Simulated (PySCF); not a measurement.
CH3OS, charge -1, singlet, at a GFN2-xTB geometry (a state made from the parent by changing its charge), with bond 3-2 at 1.8 times its length. Base run: CASSCF(2,4)/6-31G* run with PySCF.

The PySCF input:
```python
from pyscf import gto, scf, mcscf
import numpy

mol = gto.M(
    atom='''
C    -1.429242    0.331609    0.072349
S     0.219149   -0.492918   -0.167105
O     2.143497    1.397097    0.560058
H    -1.551251    0.622287    1.115388
H    -2.186726   -0.396427   -0.208262
H    -1.498798    1.214443   -0.562535
''',
    basis='6-31g*',
    charge=-1,
    spin=0,
    verbose=3,
)

mf = scf.RHF(mol)
mf.kernel()
mc = mcscf.CASSCF(mf, 4, 2)
mc.fix_spin_(ss=0.0)
mc.kernel()
occ = numpy.linalg.eigvalsh(mc.fcisolver.make_rdm1(mc.ci, mc.ncas, mc.nelecas))[::-1]
ss = mc.fcisolver.spin_square(mc.ci, mc.ncas, mc.nelecas)[0]
print('natural occupations', occ.round(4), ' <S^2>', round(ss, 4))
```

Each row names what was changed in the base input (with any setting that the change needs).

```json
[
 {"change": "base", "ΔE vs base (kcal/mol)": "0.000", "natural occupations": "1.68 0.31 0.00 0.00", "<S^2> of the state": "0.00", "core-seconds (rough)": "3", "outcome": "converged"},
 {"change": "active space = 2 electrons, 3 orbitals", "ΔE vs base (kcal/mol)": "0.267", "natural occupations": "1.68 0.32 0.00", "<S^2> of the state": "0.00", "core-seconds (rough)": "5", "outcome": "converged"},
 {"change": "active space = 8 electrons, 8 orbitals", "ΔE vs base (kcal/mol)": "-", "natural occupations": "-", "<S^2> of the state": "-", "core-seconds (rough)": "-", "outcome": "not converged"},
 {"change": "correction = SC-NEVPT2", "ΔE vs base (kcal/mol)": "-246.4", "natural occupations": "1.68 0.31 0.00 0.00", "<S^2> of the state": "0.00", "core-seconds (rough)": "4", "outcome": "converged"},
 {"change": "active space = 4 electrons, 5 orbitals", "ΔE vs base (kcal/mol)": "…", "natural occupations": "…", "<S^2> of the state": "0.00", "core-seconds (rough)": "6", "outcome": "converged"},
 {"change": "state_average = 2 states", "ΔE vs base (kcal/mol)": "7.84", "natural occupations": "-", "<S^2> of the state": "-", "core-seconds (rough)": "10", "outcome": "converged"},
 {"change": "active space = 4 electrons, 3 orbitals", "ΔE vs base (kcal/mol)": "-", "natural occupations": "-", "<S^2> of the state": "-", "core-seconds (rough)": "-", "outcome": "not converged"},
 {"change": "orbitals = fixed (CASCI)", "ΔE vs base (kcal/mol)": "14.78", "natural occupations": "1.93 0.07 0.00 0.00", "<S^2> of the state": "0.00", "core-seconds (rough)": "0.8", "outcome": "converged"},
 {"change": "active space = 6 electrons, 5 orbitals", "ΔE vs base (kcal/mol)": "-", "natural occupations": "-", "<S^2> of the state": "-", "core-seconds (rough)": "-", "outcome": "not converged"},
 {"change": "fix_spin_ = off", "ΔE vs base (kcal/mol)": "0.000", "natural occupations": "1.68 0.31 0.00 0.00", "<S^2> of the state": "0.00", "core-seconds (rough)": "5", "outcome": "converged"},
 {"change": "orbitals = fixed (CASCI); correction = SC-NEVPT2", "ΔE vs base (kcal/mol)": "…", "natural occupations": "1.93 0.07 0.00 0.00", "<S^2> of the state": "0.00", "core-seconds (rough)": "0.6", "outcome": "converged"}
]
```

Problem. What belongs in the gaps?

Solution. 
- active space = 4 electrons, 5 orbitals, ΔE vs base (kcal/mol): -9.42
- active space = 4 electrons, 5 orbitals, natural occupations: 1.98 1.68 0.32 0.01 0.01
- orbitals = fixed (CASCI); correction = SC-NEVPT2, ΔE vs base (kcal/mol): -239.4

Active orbitals are taken around the Fermi level unless the row says otherwise; CASSCF can end in different local minima, and two programs can end on different orbitals. State-averaged rows give the lowest state.
